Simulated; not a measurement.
Geometry optimisation, DFT PBE-D3(BJ), scalar-relativistic, plane waves, PAW.

input.yaml

```yaml
crystal:
  lattice:
    - [7.53, 0.0, 0.0]
    - [-3.765, 6.521171, 0.0]
    - [0.0, 0.0, 13.0]
  atoms:
    - { symbol: B, position: [0.0, 0.0, 0.0769231] }
    - { symbol: "N", position: [0.2222222, 0.1111111, 0.0769231] }
    - { symbol: B, position: [0.0, 0.3333333, 0.0769231] }
    - { symbol: "N", position: [0.2222222, 0.4444444, 0.0769231] }
    - { symbol: B, position: [0.0, 0.6666667, 0.0769231] }
    - { symbol: "N", position: [0.2222222, 0.7777778, 0.0769231] }
    - { symbol: B, position: [0.3333333, 0.0, 0.0769231] }
    - { symbol: "N", position: [0.5555556, 0.1111111, 0.0769231] }
    - { symbol: B, position: [0.3333333, 0.3333333, 0.0769231] }
    - { symbol: "N", position: [0.5555556, 0.4444444, 0.0769231] }
    - { symbol: B, position: [0.3333333, 0.6666667, 0.0769231] }
    - { symbol: "N", position: [0.5555556, 0.7777778, 0.0769231] }
    - { symbol: B, position: [0.6666667, 0.0, 0.0769231] }
    - { symbol: "N", position: [0.8888889, 0.1111111, 0.0769231] }
    - { symbol: B, position: [0.6666667, 0.3333333, 0.0769231] }
    - { symbol: "N", position: [0.8888889, 0.4444444, 0.0769231] }
    - { symbol: B, position: [0.6666667, 0.6666667, 0.0769231] }
    - { symbol: "N", position: [0.8888889, 0.7777778, 0.0769231] }
    - { symbol: O, position: [0.9493388, 0.5657449, 0.1823077] }
    - { symbol: H, position: [1.0663709, 0.5518081, 0.1976923] }
    - { symbol: H, position: [0.9922264, 0.7061101, 0.1976923] }
basis:
  ecutwfc: 420.0
kpoints:
  mp_grid: { grid: [2, 2, 1] }
hamiltonian:
  xc: pbe
  dispersion: d3bj
scf:
  occupations: { method: gaussian, width: 0.05 }
  lower_state_search: "off"
relax:
  f_tol: 0.03
  max_steps: 60
  adjacent_minimum: "off"
output:
  write_density: true
  write_potential: true
  elf: true
  volumetric_format: npy
```

Run as:

```bash
$ dft run input.yaml --threads 1 --pin off --max-ram 3072MiB --backend cpu --events-out ev --progress --plain --runs-dir out
```

Where does it end, and by what steps?

It converged. The force dipped under the threshold on the way, but the program's further checks kept it going. Limits of this set-up: slab without dipole correction. After 33 steps the energy has fallen by 7.461 eV; H21 moved furthest, 1.82 Å. The start is strongly strained (largest force component 14 eV/Å), so its close contacts needn't be bonds. Parted: B5–O19.

```
step  energy less start (eV)  largest force component (eV/Å)  accepted
   0                  0.0000                          14.094       yes
   2                 -5.9658                           2.099       yes
   4                 -6.8591                           0.773       yes
   6                 -7.3046                           0.372       yes
   8                 -7.4319                           0.123       yes
  10                 -7.4338                           0.581        no
  12                 -7.4401                           0.068       yes
  14                 -7.4407                           0.004       yes
  16                 -7.4410                           0.062       yes
  18                 -7.4417                           0.120       yes
  20                 -7.4424                           0.043       yes
  22                 -7.4427                           0.029       yes
  24                 -7.4428                           0.399        no
  26                 -7.4458                           0.114       yes
  28                 -7.4464                           0.505        no
  30                 -7.4534                           0.062       yes
  32                 -7.4556                           0.519        no
  33                 -7.4608                           0.029       yes
```

```xyz
21
Lattice="7.5300 0.0000 0.0000 -3.7650 6.5212 0.0000 0.0000 0.0000 13.0000" Properties=species:S:1:pos:R:3
B -0.013 0.011 0.778
N 1.242 0.736 0.784
B -1.265 2.183 0.791
N -0.013 2.910 0.788
B -2.525 4.363 0.783
N -1.268 5.084 0.786
B 2.497 0.012 0.786
N 3.752 0.736 0.792
B 1.243 2.185 0.787
N 2.497 2.910 0.787
B -0.012 4.359 0.785
N 1.242 5.083 0.784
B 5.007 0.011 0.787
N 6.262 0.736 0.784
B 3.749 2.184 0.797
N 5.008 2.910 0.815
B 2.497 4.359 0.782
N 3.752 5.084 0.767
O 5.043 3.821 4.037
H 5.219 3.393 3.182
H 5.756 4.473 4.126
```

Whether the end is a true minimum wasn't checked by a vibrational analysis.

Run time: 5.1 min on 1 thread of Arm Neoverse V1, on a shared host, peak memory 0.78 GiB.
